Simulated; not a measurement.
All-electron atom: Rg I in [Rn] 5f14 6d8 7s1 6f2 (a chosen configuration; the ground configuration is not known).

All-electron calculation, scalar-relativistic Kohn-Sham, exchange-only B88, spin-polarised, spherical densities, finite nucleus; open shells are filled with parallel spins first (spin-orbit coupling, left out, can overturn this in heavy ions); Fermi nuclear charge, rms radius 6.05 fm (estimated from 0.836 A^(1/3) + 0.57 fm). Program: a radial shooting solver on a logarithmic mesh with Libxc functionals.

Energy parts (hartree):
total: -45775.6735
kinetic: 60107.4760
electron-nucleus: -121520.1730
Hartree: 16302.6999
exchange: -665.6763

Orbitals (lengths in bohr, moments of r in powers of bohr; r(max) is where P^2 peaks):
| orbital | occ. | eigenvalue (hartree) | <1/r> | r(max) | <r^4> | <r> |
|---|---|---|---|---|---|---|
| 1s up | 1 | -6890.829 | 182.7 | 0.005403 | 6.595e-08 | 0.009982 |
| 1s down | 1 | -6890.828 | 182.7 | 0.005403 | 6.595e-08 | 0.009982 |
| 2s up | 1 | -1396.689 | 43.15 | 0.03492 | 8.077e-06 | 0.04190 |
| 2s down | 1 | -1396.686 | 43.15 | 0.03492 | 8.077e-06 | 0.04190 |
| 2p up | 3 | -1056.579 | 30.99 | 0.03224 | 9.640e-06 | 0.04205 |
| 2p down | 3 | -1056.576 | 30.99 | 0.03224 | 9.640e-06 | 0.04205 |
| 3s up | 1 | -373.5197 | 15.41 | 0.1010 | 0.0002873 | 0.1093 |
| 3s down | 1 | -373.5183 | 15.41 | 0.1010 | 0.0002873 | 0.1093 |
| 3p up | 3 | -282.6593 | 12.12 | 0.1092 | 0.0004211 | 0.1187 |
| 3p down | 3 | -282.6579 | 12.12 | 0.1092 | 0.0004211 | 0.1187 |
| 3d up | 5 | -226.3492 | 10.92 | 0.09049 | 0.0003393 | 0.1095 |
| 3d down | 5 | -226.3469 | 10.92 | 0.09049 | 0.0003393 | 0.1095 |
| 4s up | 1 | -106.2617 | 6.740 | 0.2238 | 0.005375 | 0.2332 |
| 4s down | 1 | -106.2589 | 6.740 | 0.2238 | 0.005375 | 0.2332 |
| 4p up | 3 | -76.85222 | 5.502 | 0.2499 | 0.008658 | 0.2612 |
| 4p down | 3 | -76.84962 | 5.502 | 0.2499 | 0.008657 | 0.2612 |
| 4d up | 5 | -55.42424 | 4.924 | 0.2526 | 0.01054 | 0.2698 |
| 4d down | 5 | -55.42120 | 4.924 | 0.2526 | 0.01054 | 0.2697 |
| 4f up | 7 | -35.37315 | 4.566 | 0.2131 | 0.009658 | 0.2564 |
| 4f down | 7 | -35.37025 | 4.566 | 0.2131 | 0.009657 | 0.2564 |
| 5s up | 1 | -27.50245 | 3.188 | 0.4467 | 0.07845 | 0.4613 |
| 5s down | 1 | -27.49623 | 3.188 | 0.4467 | 0.07845 | 0.4613 |
| 5p up | 3 | -17.74521 | 2.613 | 0.5108 | 0.1429 | 0.5331 |
| 5p down | 3 | -17.73946 | 2.613 | 0.5108 | 0.1428 | 0.5331 |
| 5d up | 5 | -9.98730 | 2.228 | 0.5624 | 0.2481 | 0.6027 |
| 5d down | 5 | -9.98112 | 2.228 | 0.5624 | 0.2476 | 0.6026 |
| 6s up | 1 | -5.20240 | 1.435 | 0.8910 | 1.424 | 0.9508 |
| 6s down | 1 | -5.17883 | 1.440 | 0.8901 | 1.406 | 0.9483 |
| 5f up | 7 | -2.88918 | 1.779 | 0.6258 | 0.6553 | 0.7303 |
| 5f down | 7 | -2.87776 | 1.782 | 0.6256 | 0.6438 | 0.7284 |
| 6p up | 3 | -2.63767 | 1.100 | 1.084 | 3.700 | 1.194 |
| 6p down | 3 | -2.59229 | 1.107 | 1.081 | 3.611 | 1.187 |
| 6d up | 5 | -0.76256 | 0.7518 | 1.421 | 18.27 | 1.706 |
| 7s up | 1 | -0.75542 | 0.5532 | 2.046 | 50.60 | 2.296 |
| 6d down | 3 | -0.69107 | 0.7579 | 1.409 | 18.37 | 1.699 |
| 7s down | 0 | -0.67819 | 0.5473 | 2.048 | 54.06 | 2.323 |
| 6f up | 2 | -0.01867 | 0.1136 | 8.899 | 23770 | 10.30 |

The highest occupied level is 6f up at -0.508 eV. The configuration is held as typed, so some empty levels lie below it. The density falls to 0.001 e/bohr^3 at r = 3.95 bohr. The electron density at the nucleus is 3.698e+07 e/bohr^3 (large components only). Spin moment in Bohr magnetons: 5.

Cost: the run behind this took 0.43 s of wall time on one thread (processor not recorded).
